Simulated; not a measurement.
`C=N[SiH2][AlH][SiH3]` + CH₃NH₂ → `C=N[SiH2]NC` + `[AlH2][SiH3]`  (cleavage of the Si–Al bond)

Program: an electronic-structure code. Geometries: PBE0-D4/def2-TZVP. ΔE: electronic, gas phase. CCSD(T)/CBS adds triple-zeta CCSD(T) − MP2 to the extrapolated MP2 energy (def2 sets, frozen cores). This one scheme is used for every species. DFT in def2-TZVPP. Each species was taken in one conformer, which may not be the lowest.

| level | ΔE (kJ/mol) |
| --- | --- |
| PBE0-D4 | -42.2 |
| ωB97M-V | -63.1 |
| PBE | -35.1 |
| HF/def2-QZVPP | -72.8 |

Problem. What does CCSD(T)/CBS give? (An estimate is asked.)

Solution. The calculation gave: -56.2 kJ/mol. The listed levels differ from it by 14.0, -6.9, 21.1, -16.6 kJ/mol.

Largest T1 diagnostic among the species: 0.014.

From PBE to PBE0 (25 % exact exchange), in def2-TZVPP and without D4, ΔE moves by −7.0 kJ/mol. In def2-TZVPP, CCSD(T) changes the Hartree–Fock value by +15.6 kJ/mol (the triples alone add +2.1 kJ/mol) and MP2 changes it by +6.8 kJ/mol.

CCSD(T)/CBS has its own doubt, a few kJ/mol and more with outer-core shells, so smaller differences from it don't rank the levels.

Wall times of runs on species here (7 to 13 atoms): PBE0-D4/def2-TZVPP single point (4 runs), 1.1 to 5 s each; CCSD(T)/def2-TZVPP single point (4 runs), 7 s to 4.3 min each. They ran on 2 to 4 threads of Arm Neoverse V1 or Arm Neoverse V2 (where recorded). Some hosts were shared with other jobs. The program was a development build.
